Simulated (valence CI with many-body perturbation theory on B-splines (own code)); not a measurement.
Forbidden lines of Cm45+

Method: valence CI with perturbative core correlation (CI+MBPT): five valence electrons over a frozen Dirac-Fock core [Kr] 4d10, radial functions for each j: 7 s, 7 p, 7 d, 7 f, 4 g, 2 h, with the one-electron correlation potential Σ1, the two-electron term Σ2, the three-electron term Σ3, Breit, model QED; selected CI, second order for the rest, scaled by the run's own slope (own B-spline code, finite nucleus).

No measured spectrum was set against this ion. As an estimate, large intervals hold to a few tenths of a per cent, small ones and those within an open d or f shell to about a per cent. Among the levels kept, up to 930 cm⁻¹ of a level comes from second order outside the variational space, and about a tenth of that is noise between levels of different J, which matters for small intervals. Only levels of the ground parity were solved; by the run's estimate the other parity begins above the list, which can be wrong where configurations are misplaced.

Lines 51 to 100 of 120 in falling wavelength, among levels below 105.06 eV, chosen from the decays that carry over 1 % of a level's rate. Wavelengths and rates use the calculated energies. Electric multipoles are in the length gauge, E1 and E2 with the static RPA response of the core. Weak lines are less certain than strong ones. Lines between different terms over intervals too small for the method are left out, as are lines whose strength nearly cancels. Where a level lies close to another of its J and parity, the split of strength between their lines is uncertain.

Levels are named by their leading jj configuration (3d3/2^4 stands for four electrons in 3d with j = 3/2), which in mixed levels can hold well under half, so a name can repeat and another be missing. Letters in brackets count levels of one name in rising energy.

| λ vac (Å) | Upper | Lower | Type | A (s⁻¹) | Branch % |
| --- | --- | --- | --- | --- | --- |
| 981.6 | (4f5/2^3 4f7/2^2) J=11/2 [a] | (4f5/2^4 4f7/2) J=11/2 [a] | M1 | 2.01e+04 | 35.6 |
| 980.7 | (4f5/2^3 4f7/2^2) J=13/2 [a] | (4f5/2^4 4f7/2) J=13/2 | M1 | 2.77e+04 | 62.7 |
| 930.7 | (4f5/2^3 4f7/2^2) J=13/2 [a] | (4f5/2^4 4f7/2) J=11/2 [a] | M1 | 1.59e+04 | 36.0 |
| 919.6 | (4f5/2^4 4f7/2) J=5/2 [b] | (4f5/2^4 4f7/2) J=7/2 [a] | M1 | 2.70e+03 | 15.8 |
| 910.6 | (4f5/2^4 4f7/2) J=7/2 [a] | (4f5/2^5) J=5/2 | M1 | 5.53e+04 | 100.0 |
| 903.3 | (4f5/2^3 4f7/2^2) J=5/2 [c] | (4f5/2^4 4f7/2) J=5/2 [b] | M1 | 2.57e+03 | 8.5 |
| 900.3 | (4f5/2^4 4f7/2) J=7/2 [c] | (4f5/2^4 4f7/2) J=9/2 [b] | M1 | 2.48e+03 | 22.4 |
| 896.2 | (4f5/2^4 4f7/2) J=3/2 [b] | (4f5/2^4 4f7/2) J=3/2 [a] | M1 | 5.17e+02 | 17.3 |
| 881.7 | (4f5/2^3 4f7/2^2) J=15/2 [a] | (4f5/2^4 4f7/2) J=15/2 | M1 | 4.37e+04 | 88.7 |
| 874.9 | (4f5/2^3 4f7/2^2) J=11/2 [b] | (4f5/2^4 4f7/2) J=9/2 [b] | M1 | 5.16e+03 | 25.0 |
| 870.6 | (4f5/2^3 4f7/2^2) J=7/2 [b] | (4f5/2^4 4f7/2) J=7/2 [b] | M1 | 5.00e+03 | 9.8 |
| 867.4 | (4f5/2^3 4f7/2^2) J=11/2 [a] | (4f5/2^4 4f7/2) J=9/2 [a] | M1 | 3.54e+04 | 62.7 |
| 844.0 | (4f5/2^4 4f7/2) J=3/2 [b] | (4f5/2^4 4f7/2) J=5/2 [a] | M1 | 3.43e+02 | 11.5 |
| 829.3 | (4f5/2^3 4f7/2^2) J=5/2 [b] | (4f5/2^4 4f7/2) J=7/2 [b] | M1 | 1.23e+04 | 16.8 |
| 821.2 | (4f5/2^4 4f7/2) J=5/2 [a] | (4f5/2^5) J=5/2 | M1 | 4.85e+04 | 100.0 |
| 817.7 | (4f5/2^3 4f7/2^2) J=9/2 [b] | (4f5/2^4 4f7/2) J=7/2 [b] | M1 | 1.75e+04 | 38.1 |
| 792.3 | (4f5/2^3 4f7/2^2) J=3/2 [a] | (4f5/2^4 4f7/2) J=1/2 | M1 | 4.74e+04 | 56.3 |
| 777.2 | (4f5/2^4 4f7/2) J=3/2 [a] | (4f5/2^5) J=5/2 | M1 | 2.92e+04 | 100.0 |
| 775.0 | (4f5/2^3 4f7/2^2) J=9/2 [c] | (4f5/2^4 4f7/2) J=7/2 [b] | M1 | 1.77e+04 | 58.5 |
| 771.0 | (4f5/2^3 4f7/2^2) J=5/2 [a] | (4f5/2^4 4f7/2) J=3/2 [a] | M1 | 3.02e+04 | 23.2 |
| 768.7 | (4f5/2^3 4f7/2^2) J=17/2 [a] | (4f5/2^4 4f7/2) J=15/2 | M1 | 3.91e+04 | 99.9 |
| 752.5 | (4f5/2^4 4f7/2) J=7/2 [c] | (4f5/2^4 4f7/2) J=7/2 [b] | M1 | 3.71e+03 | 33.5 |
| 750.9 | (4f5/2^3 4f7/2^2) J=1/2 [a] | (4f5/2^4 4f7/2) J=1/2 | M1 | 1.32e+04 | 15.6 |
| 747.5 | (4f5/2^3 4f7/2^2) J=15/2 [b] | (4f5/2^4 4f7/2) J=13/2 | M1 | 2.55e+04 | 98.1 |
| 744.5 | (4f5/2^3 4f7/2^2) J=9/2 [b] | (4f5/2^4 4f7/2) J=11/2 [a] | M1 | 7.88e+02 | 1.7 |
| 732.0 | (4f5/2^3 4f7/2^2) J=5/2 [a] | (4f5/2^4 4f7/2) J=5/2 [a] | M1 | 5.93e+04 | 45.6 |
| 715.0 | (4f5/2^3 4f7/2^2) J=3/2 [a] | (4f5/2^4 4f7/2) J=3/2 [a] | M1 | 2.86e+04 | 34.0 |
| 712.8 | (4f5/2^3 4f7/2^2) J=7/2 [b] | (4f5/2^4 4f7/2) J=9/2 [a] | M1 | 3.57e+04 | 69.9 |
| 709.0 | (4f5/2^3 4f7/2^2) J=9/2 [c] | (4f5/2^4 4f7/2) J=11/2 [a] | M1 | 6.04e+03 | 20.0 |
| 702.6 | (4f5/2^4 4f7/2) J=1/2 | (4f5/2^5) J=5/2 | E2 | 3.83e+00 | 2.6 |
| 701.0 | (4f5/2^3 4f7/2^2) J=11/2 [b] | (4f5/2^4 4f7/2) J=13/2 | M1 | 2.73e+03 | 13.2 |
| 693.3 | (4f5/2^3 4f7/2^2) J=9/2 [a] | (4f5/2^4 4f7/2) J=7/2 [a] | M1 | 9.99e+04 | 89.9 |
| 688.6 | (4f5/2^3 4f7/2^2) J=13/2 [b] | (4f5/2^4 4f7/2) J=13/2 | M1 | 3.02e+03 | 12.0 |
| 681.4 | (4f5/2^3 4f7/2^2) J=3/2 [a] | (4f5/2^4 4f7/2) J=5/2 [a] | M1 | 6.43e+03 | 7.6 |
| 681.1 | (4f5/2^3 4f7/2^2) J=1/2 [a] | (4f5/2^4 4f7/2) J=3/2 [a] | M1 | 7.14e+04 | 84.4 |
| 676.9 | (4f5/2^3 4f7/2^2) J=9/2 [b] | (4f5/2^4 4f7/2) J=9/2 [a] | M1 | 6.16e+03 | 13.4 |
| 675.1 | (4f5/2^3 4f7/2^2) J=11/2 [b] | (4f5/2^4 4f7/2) J=11/2 [a] | M1 | 7.90e+03 | 38.4 |
| 673.1 | (4f5/2^3 4f7/2^2) J=5/2 [a] | (4f5/2^4 4f7/2) J=7/2 [a] | M1 | 4.00e+04 | 30.7 |
| 672.5 | (4f5/2^3 4f7/2^2) J=13/2 [c] | (4f5/2^4 4f7/2) J=13/2 | M1 | 2.92e+03 | 11.4 |
| 666.1 | (4f5/2^3 4f7/2^2) J=5/2 [c] | (4f5/2^4 4f7/2) J=7/2 [b] | M1 | 7.50e+03 | 24.8 |
| 663.6 | (4f5/2^3 4f7/2^2) J=13/2 [b] | (4f5/2^4 4f7/2) J=11/2 [a] | M1 | 7.43e+03 | 29.6 |
| 648.7 | (4f5/2^3 4f7/2^2) J=13/2 [c] | (4f5/2^4 4f7/2) J=11/2 [a] | M1 | 9.76e+03 | 38.1 |
| 647.4 | (4f5/2^3 4f7/2^2) J=9/2 [c] | (4f5/2^4 4f7/2) J=9/2 [a] | M1 | 3.23e+03 | 10.7 |
| 644.6 | (4f5/2^3 4f7/2^2) J=7/2 [a] | (4f5/2^4 4f7/2) J=5/2 [a] | M1 | 5.73e+04 | 65.8 |
| 631.7 | (4f5/2^4 4f7/2) J=7/2 [c] | (4f5/2^4 4f7/2) J=9/2 [a] | M1 | 1.29e+02 | 1.2 |
| 619.1 | (4f5/2^3 4f7/2^2) J=11/2 [b] | (4f5/2^4 4f7/2) J=9/2 [a] | M1 | 2.61e+03 | 12.7 |
| 611.0 | (4f5/2^3 4f7/2^2) J=17/2 [b] | (4f5/2^4 4f7/2) J=15/2 | M1 | 2.68e+01 | 44.2 |
| 606.3 | (4f5/2^3 4f7/2^2) J=13/2 [b] | (4f5/2^4 4f7/2) J=15/2 | M1 | 1.38e+04 | 54.9 |
| 598.5 | (4f5/2^3 4f7/2^2) J=7/2 [a] | (4f5/2^4 4f7/2) J=7/2 [a] | M1 | 1.70e+04 | 19.5 |
| 593.8 | (4f5/2^3 4f7/2^2) J=13/2 [c] | (4f5/2^4 4f7/2) J=15/2 | M1 | 1.16e+04 | 45.1 |

The calculation behind this needed 4.5 min (wall time) on one thread of Intel Xeon at 2.3 GHz. The host was shared, so the time is rough.
